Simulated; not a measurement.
Calculated with an electronic-structure code (gas phase, PBE0-D4/def2-TZVP geometries, no zero-point term in ΔE). CCSD(T)/CBS adds triple-zeta CCSD(T) − MP2 to the extrapolated MP2 energy (def2 sets, frozen cores). This one scheme is used for every species. Functionals use def2-TZVPP. B3LYP here is the variant with VWN-RPA as its local correlation; programs differ in this. Scalar relativity is left out up to krypton. One conformer a species, not always the lowest.

`[CH3][Zn][NH2]` + `CCl` → `[CH3][Zn][CH2]Cl` + NH₃  (formal exchange of groups at a Zn–N bond)

**Question.** Is it downhill or uphill in electronic energy at CCSD(T)/CBS, and by how much? (Estimate.)

**Answer.** The calculation gave: Uphill: ΔE = +8.7 kcal/mol.

**Question.** What do these levels give: PBE-D4, r2SCAN-D4, ωB97M-V, PBE, r2SCAN, PBE0, B3LYP, SCS-MP2/def2-TZVPP, HF/def2-QZVPP, SCS-MP2/def2-QZVPP, HF/CBS(def2), MP2/CBS(def2)? (An estimate is asked.)

**Answer.** The calculation gave: PBE-D4 7.7, r2SCAN-D4 8.6, ωB97M-V 8.2, PBE 8.2, r2SCAN 8.7, PBE0 8.3, B3LYP 9.3, SCS-MP2/def2-TZVPP 9.6, HF/def2-QZVPP 10.5, SCS-MP2/def2-QZVPP 9.8, HF/CBS(def2) 10.6, MP2/CBS(def2) 9.3 kcal/mol.

Largest T1 diagnostic among the species: 0.014.

In def2-TZVPP, CCSD(T) changes the Hartree–Fock value by −1.4 kcal/mol (the triples alone add −0.3 kcal/mol) and MP2 changes it by −0.8 kcal/mol.

Wall-clock times of runs on species here (4 to 9 atoms): PBE0-D4/def2-TZVPP single point (4 runs), 0.46 to 5.5 s each on 2 to 4 threads; CCSD(T)/def2-QZVPP single point (2 runs), 10 to 28 s each on 2 threads. They ran on various AMD EPYC and Arm Neoverse processors (where recorded). Some hosts were shared, so the times are rough. The program was a development build.
